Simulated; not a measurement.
Reactions of C2H9FSi2 (`F[SiH2]CC[SiH3]`).

Isolated molecules relaxed with PBE0-D4/def2-TZVP; ΔE leaves out vibrations. CCSD(T)/CBS adds triple-zeta CCSD(T) − MP2 to the extrapolated MP2 energy (def2 sets, frozen cores). This one scheme is used for every species, atoms too. For atomizations the MP2-based limit and the directly extrapolated one differ by several kJ/mol either way, and by 10 to 25 for some Ge, Se and Sn compounds, so smaller differences from it don't rank the levels. DFT in def2-TZVPP. B3LYP here is the variant with VWN-RPA as its local correlation; programs differ in this. Open shells (•) are unrestricted, without spin–orbit coupling. Spin–orbit coupling would lower the free atoms: a little for C, F, Si. Bonds to Ge are less sure, by a few kJ/mol each and by 10 to 20 or more in all where they break to atoms, as the def2 sets lack core-valence functions. Scalar relativity is left out up to krypton. Each species was taken in one conformer, which may not be the lowest.

```csv
reaction,CCSD(T)/CBS(def2) (kJ/mol)
`F[SiH2]CC[SiH3]` → 2 C• + F• + 9 H• + 2 Si•,4974
`F[SiH2]CC[SiH3]` + `[CH3][GeH]([Cl])[Cl]` → `[CH3][Ge]([SiH3])([Cl])[Cl]` + `CC[SiH2]F`,-35
`F[SiH2]CC[SiH3]` + `O=CO` → `O=CO[SiH3]` + `CC[SiH2]F`,?
`F[SiH2]CC[SiH3]` + H₂O → `O[SiH2]F` + `CC[SiH3]`,-115
`F[SiH2]CC[SiH3]` + H₂ → `CC[SiH3]` + `F[SiH3]`,-23
`F[SiH2]CC[SiH3]` → `[CH2]C[SiH2]F`• + `[SiH3]`•,?
`F[SiH2]CC[SiH3]` + `COCF` → `COC[SiH2]F` + `FCC[SiH3]`,49
```

Q: Fill in the missing values. (Estimate.)

A: the program gave: `F[SiH2]CC[SiH3]` + `O=CO` → `O=CO[SiH3]` + `CC[SiH2]F`: -92.8 kJ/mol; `F[SiH2]CC[SiH3]` → `[CH2]C[SiH2]F`• + `[SiH3]`•: +359.3 kJ/mol.

Largest T1 diagnostic: 0.016, for `O=CO`.

Wall times of runs on species here (2 to 14 atoms): PBE0-D4/def2-TZVPP single point (16 runs), 0.05 to 6 s each on 2 to 4 threads, plus one NVIDIA H100 GPU for one of the runs; PBE0-D4/def2-TZVP vibrational analysis (15 runs), 0.15 s to 3.3 min each on 2 to 4 threads, plus one NVIDIA H100 GPU for 2 of the runs. They ran on various AMD EPYC, Arm Neoverse and Intel Xeon processors (where recorded). Some hosts and some GPUs were shared, and the program was a development build.
